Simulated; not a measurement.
Isolated molecules relaxed with PBE0-D4/def2-TZVP; ΔE leaves out vibrations. CBS: MP2 limit from def2 TZ/QZ plus the TZ coupled-cluster correction, frozen cores. For Se outer-core shells are correlated without core-valence functions, which leaves a few kJ/mol of doubt a bond. Scalar relativity is left out up to krypton. Each species was taken in one conformer, which may not be the lowest.

`C=CCN[SiH3]` + `O[SiH2][SeH]` → `O[SiH2][Se][SiH3]` + `C=CCN`  (ligand exchange at the Si–N bond)

| species | CCSD(T)/CBS(def2) energy (Eh) |
| --- | --- |
| `C=CCN[SiH3]` | -463.33924 |
| `O[SiH2][SeH]` | -2767.43299 |
| `O[SiH2][Se][SiH3]` | -3057.73876 |
| `C=CCN` | -173.03981 |

(1) Work out ΔE.

Largest T1 diagnostic among the species: 0.011.

Results:

(1) ΔE = (-3057.73876) + (-173.03981) − (-463.33924) − (-2767.43299) = -0.00634 Eh = -16.6 kJ/mol.

In def2-TZVPP, CCSD(T) changes the Hartree–Fock value by −6.3 kJ/mol (the triples alone add −1.5 kJ/mol) and MP2 changes it by −8.7 kJ/mol.

Wall times of runs on species here (7 to 14 atoms): PBE0-D4/def2-TZVPP single point (4 runs), 1.9 to 4.2 s each; PBE0-D4/def2-TZVP vibrational analysis (3 runs), 86 s to 4.2 min each. They ran on 2 to 4 threads of Arm Neoverse V1 or Intel Xeon at 2.6 GHz (where recorded). Some hosts were shared, and the program was a development build.
